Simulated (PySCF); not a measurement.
These are ωB97X-D3(BJ)/def2-TZVP // PBE0-D3(BJ)/def2-SVP (PySCF) values and carry that method's errors. Isolated molecules, 0 K electronic values unless said otherwise. One relaxed conformer stands for a flexible species; it need not be the lowest. 

Reference species (SMILES): `c1coc(-c2cccs2)c1` (O–C–C–S torsion 180°) (neutral, multiplicity 1).

The HOMO is -7.92 eV and the S1 oscillator strength is 0.611.

Changed species: `C1=[CH][GaH][C](c2cccs2)=C1` (Ga–C–C–S torsion 180°) (E = [GaH]; the reference has E = O).

Problem. What does the change do to the HOMO and S1 oscillator strength?

Solution. the HOMO goes up by 0.10 eV, to -7.82 eV; the S1 oscillator strength falls by 0.466, to 0.145.
